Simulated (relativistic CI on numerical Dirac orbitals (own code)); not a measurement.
No XXX: computed level list

Computed by Dirac-Coulomb-Breit CI, KLI orbitals optimised for each configuration, model QED, unscaled Slater integrals (own radial code, finite nucleus).

CI space (outside the closed core [Kr] 4d10 4f14): 5s2.5p6.5d5, 5s2.5p6.5d4.5f, 5s2.5p5.5d6, 5s2.5p6.5d4.6s, 5s2.5p6.5d4.5g, 5s.5p6.5d6, 5s2.5p5.5d5.5f, 5s2.5p6.5d4.6p, 5s2.5p6.5d3.5f.6s, 5s2.5p5.5d5.5g, 5s.5p6.5d5.5f, 5s2.5p6.5d3.6s.6p, 5s2.5p6.5d4.6d, 5s2.5p6.5d4.7s, 5s2.5p6.5d3.6s2, 5s2.5p6.5d2.5f.6s2, 5s2.5p6.5d2.5g.6s2, 5s2.5p5.5d3.5f.6s2, 5p6.5d7, 5p5.5d8, 5p5.5d7.5f. Double excitations out of closed p, d and f shells are left out; levels of such configurations are missing from the list, as are those of other unlisted configurations, and high levels can miss mixing partners. These lack a partner that the ground configuration has and come out too high: 5s2.5p5.5d5.5g.

The lowest level is 5s2.5p6.5d5 2D_5/2, with 25 % of that term; Hund's rules for 5s2.5p6.5d5 give 6S with J = 5/2, of which the calculation keeps J, while another term leads.

```
No.  Configuration  Term     J   E (eV)   %  jj configuration (%)
  1    5s2.5p6.5d5    2D   5/2   0.0000  25            5d5/2 (96)
  2    5s2.5p6.5d5    6S   5/2  16.9994  35  5d3/2^3 5d5/2^2 (94)
  3    5s2.5p6.5d5    4G   7/2  20.3941  32  5d3/2^3 5d5/2^2 (98)
  4    5s2.5p6.5d5    2H  11/2  20.9751  44  5d3/2^3 5d5/2^2 (98)
  5    5s2.5p6.5d5    4D   3/2  20.9788  40  5d3/2^3 5d5/2^2 (98)
  6    5s2.5p6.5d5    2G   9/2  22.3420  32  5d3/2^3 5d5/2^2 (97)
  7    5s2.5p6.5d5    2D   5/2  23.4634  34  5d3/2^3 5d5/2^2 (95)
  8    5s2.5p6.5d5    4P   1/2  24.4874  39  5d3/2^3 5d5/2^2 (93)
  9    5s2.5p6.5d5    2F   7/2  24.6312  40  5d3/2^3 5d5/2^2 (98)
 10    5s2.5p6.5d5    2D   3/2  30.0213  61  5d3/2^3 5d5/2^2 (92)
 11    5s2.5p6.5d5    6S   5/2  37.3212  35  5d3/2^2 5d5/2^3 (93)
 12    5s2.5p6.5d5    4D   7/2  39.7108  52  5d3/2^2 5d5/2^3 (98)
 13    5s2.5p6.5d5    4G  11/2  40.0007  49  5d3/2^2 5d5/2^3 (98)
 14    5s2.5p6.5d5    4G   9/2  40.5492  62  5d3/2^2 5d5/2^3 (97)
 15    5s2.5p6.5d5    2I  13/2  41.6742  99  5d3/2^2 5d5/2^3 (99)
 16    5s2.5p6.5d5    4D   1/2  41.7042  77  5d3/2^2 5d5/2^3 (97)
 17    5s2.5p6.5d5    2F   5/2  42.6169  42  5d3/2^2 5d5/2^3 (97)
 18    5s2.5p6.5d5    4P   3/2  42.7423  53  5d3/2^2 5d5/2^3 (98)
 19    5s2.5p6.5d5    2H   9/2  44.5960  51  5d3/2^2 5d5/2^3 (99)
 20    5s2.5p6.5d5    2G   7/2  44.8981  60  5d3/2^2 5d5/2^3 (99)
 21    5s2.5p6.5d5    2D   3/2  45.5863  83  5d3/2^2 5d5/2^3 (92)
 22    5s2.5p6.5d5    4F   5/2  45.6620  65  5d3/2^2 5d5/2^3 (98)
 23    5s2.5p6.5d5    4P   1/2  47.5801  46  5d3/2^2 5d5/2^3 (89)
 24    5s2.5p6.5d5    2G   7/2  47.7584  47  5d3/2^2 5d5/2^3 (97)
 25    5s2.5p6.5d5    2G   9/2  49.9542  79  5d3/2^2 5d5/2^3 (97)
 26    5s2.5p6.5d5    2P   3/2  54.0221  74  5d3/2^2 5d5/2^3 (97)
 27    5s2.5p6.5d5    2D   5/2  55.4231  79  5d3/2^2 5d5/2^3 (94)
 28    5s2.5p6.5d5    4P   5/2  60.9685  34    5d3/2 5d5/2^4 (96)
 29    5s2.5p6.5d5    2F   7/2  63.5366  29    5d3/2 5d5/2^4 (99)
 30    5s2.5p6.5d5    2H  11/2  64.1661  55    5d3/2 5d5/2^4 (99)
```

Energies count from the lowest computed level. Filled j subshells are mostly left out of the jj labels.

The mean weight of the leading LS term, summed over parents, in these 30 levels is 52 %, and that of the leading jj configuration (from the same eigenvectors) 96 %, so jj coupling describes them better and the LS labels are nominal.

At this charge energies of transitions that change n are usually good to better than 1 %, and those within a shell (Δn = 0) to a few per cent. Terms inside the open d or f shell come out 10 to 20 % too wide with unscaled integrals.

LS names give the leading component of a level, which can be under half, so a name can repeat, a term be missing and a line seem to break the LS rules.

The calculation behind this needed 21 s on one thread of Arm Neoverse V1. The host was shared, so the time is rough.
